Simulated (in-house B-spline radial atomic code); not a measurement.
Configurations of the actinium ion Ac²⁺, with energies counted from [Rn] 7s1. Level of theory: Dirac-Hartree-Fock, average of configuration, Fermi nucleus of rms radius 5.66974 fm; calculated with a B-spline radial code for spherical atoms. Energies include first-order Breit, QED and recoil terms.

Occupations are held fixed; configurations that lie above the ionisation limit could autoionise.

```csv
configuration,E - E(ref) (eV),highest orbital,its <r> (bohr)
[Rn] (8g7/2)1,14.679,8g7/2,28.56
[Xe] 4f14 5d10 6s2 (6p1/2)2 (6p3/2)3 (6d5/2)1 7s1,18.645,7s1/2,3.759
[Xe] 4f14 5d10 6s2 (6p1/2)2 (6p3/2)3 7s1 (8f7/2)1,33.126,8f7/2,16.93
[Xe] 4f14 (5d3/2)3 (5d5/2)6 (5f5/2)1 6s2 6p6 7s1,88.504,7s1/2,3.81
[Kr] 4d10 4f14 5s2 (5p1/2)2 (5p3/2)3 5d10 6s2 6p6 7s1 (7p1/2)1,183.6,7p1/2,4.195
```

Task: Order these further configurations by energy, lowest first.
A. [Rn] 10s1
B. [Xe] 4f14 (5d3/2)3 (5d5/2)6 6s2 6p6 7s1 (7f7/2)1
C. [Xe] 4f14 5d10 6s2 (6p1/2)2 (6p3/2)3 7s1 (8p1/2)1
D. [Kr] 4d10 4f14 5s2 (5p1/2)2 (5p3/2)3 5d10 6s2 6p6 (6d3/2)1 7s1
E. [Kr] 4d10 4f14 5s2 (5p1/2)2 (5p3/2)3 5d10 6s2 6p6 (6g9/2)1 7s1

Result: A (12.951 eV), C (28.792 eV), B (102.07 eV), D (179.09 eV), E (194.84 eV).

Time and hardware: 11 timed runs behind this took 2.6 to 5.7 s of wall time each (median 2.9 s), on one thread (processor not recorded).
